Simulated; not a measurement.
silylphosphine (H₅PSi), singlet, geometry from GFN2-xTB.

The program was given this input:
Input:
```yaml
crystal:
  periodic: [false, false, false]
  atoms:
    - {symbol: Si, position_ang: [-1.05846784, 0.09179922, 0.22155758]}
    - {symbol: P, position_ang: [1.09953350, -0.07240592, -0.33991659]}
    - {symbol: H, position_ang: [-1.78374110, -0.88506019, -0.58934952]}
    - {symbol: H, position_ang: [-1.47836332, 1.45493704, -0.09998404]}
    - {symbol: H, position_ang: [-1.30634760, -0.17269873, 1.64099048]}
    - {symbol: H, position_ang: [1.32050240, -1.26744102, 0.31993206]}
    - {symbol: H, position_ang: [1.57349692, 0.67116259, 0.72535376]}
basis:
  gaussian:
    orbitals: def2-SVP
    fitting: {mean_field: cc-pVTZ-JKFIT, correlation: cc-pVTZ-RIFIT}
magnetization: {spin_polarized: false}
correlation: {method: ccsd}
```

### Question
Estimate the MP2 correlation energy that the program with CCSD/def2-SVP returns for this input.

### Answer
-0.2303 Eh

### Question
Estimate the T1 diagnostic that CCSD/def2-SVP returns for this input.

### Answer
0.011
